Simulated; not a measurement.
Molecule: C₂H₇AlO, net charge 0, singlet state. 
Structure (B3LYP-D3(BJ)/def2-TZVP minimum search):
```xyz
11

C      1.7789    -0.7420     0.1083
Al    -0.0081     0.0485    -0.0045
C     -1.6499    -1.0012     0.0396
O     -0.2085     1.7391    -0.1494
H      1.9033    -1.2902     1.0475
H      2.5830    -0.0054     0.0479
H      1.9354    -1.4693    -0.6945
H     -2.5387    -0.3714    -0.0275
H     -1.6839    -1.7191    -0.7856
H     -1.7218    -1.5872     0.9610
H      0.5212     2.3589    -0.1823
```

Wanted: atomisation energy (electronic, to ground-state atoms), in kcal/mol. Cores are frozen in the correlated levels unless marked. UHF or UKS for open shells. No spin-orbit coupling. Non-relativistic. The coupled-cluster limit lacks core correlation, which all-electron functionals hold. Basis-set limits of correlation are two-point, X^-3; Hartree-Fock from the larger set.

| level | program | atomisation energy (kcal/mol) |
|---|---|---|
| PBE/def2-TZVPD | unnamed code | 978.8 |
| r2SCAN-D4/def2-TZVPD | unnamed code + dftd4 | 976.6 |
| BHLYP-D4/def2-TZVPD | unnamed code + dftd4 | 949.7 |
| wB97M-V/def2-TZVPD | unnamed code | 976.0 |
| MP2/STO-3G | unnamed code | 1016.9 |
| MP2/cc-pV(Q+d)Z | unnamed code | 980.7 |
| CCSD/STO-3G | unnamed code | 1028.9 |
| CCSD/cc-pV(D+d)Z | unnamed code | 892.9 |
| CCSD(T)/aug-cc-pV(D+d)Z | unnamed code | 914.8 |
| CCSD(T)/CBS(aug-cc-pV(T+d)Z,aug-cc-pV(Q+d)Z) | unnamed code | 977.6 |
